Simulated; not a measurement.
Reaction: HI (iodane, SMILES I) → I (doublet) + H (doublet) (the H-I bond breaks)
Each species at its own B3LYP-D3(BJ)/def2-TZVP minimum.

Quantity: bond dissociation energy (enthalpy at 298 K, B3LYP-D3(BJ) rigid-rotor harmonic-oscillator terms), in kJ/mol. Open shells are spin-unrestricted; no spin-orbit coupling. Cores are frozen in correlated methods (noble-gas shells, and filled d and f shells in the p block). Past Kr the def2 sets carry scalar-relativistic core potentials. CBS(X,Y): correlation extrapolated as X^-3, Hartree-Fock from the larger set. A bracket is a step between two methods taken in the basis named. For partners of very few electrons the exact lower level stands in for a higher one. Spin-orbit terms, left out, reach several kcal/mol for Br and I, and more for heavier atoms.

From measured enthalpies of formation at 298 K: 71.3 kcal/mol (Active Thermochemical Tables 1.112 (ions: stationary electron), as tabulated in the package chemicals). The calculations leave out spin-orbit terms.

Question: What does PBE/def2-TZVPD give here, and how do the other levels compare?

Answer: PBE gives 321.4 kJ/mol, 23.1 kJ/mol above it. Differences of the others from the measured value: B3LYP/def2-TZVPD 20.1; PBE0/def2-TZVPD 16.9; wB97M-V/def2-TZVPD 17.1; B2PLYP/def2-TZVPD 14.0; CCSD(T)/CBS(def2-TZVPP,def2-QZVPP) 25.6; CCSD(T)/CBS(def2-TZVPP,def2-QZVPP) + [CCSDT(Q) - CCSD(T)]/def2-QZVPP + [CCSDTQ - CCSDT(Q)]/def2-TZVPP 25.8 kJ/mol. Most of the highest level's difference comes from the spin-orbit lowering of the free iodine atom, which is left out here and would weaken the bond at every level. Nearness to the measured value therefore doesn't rank these levels.
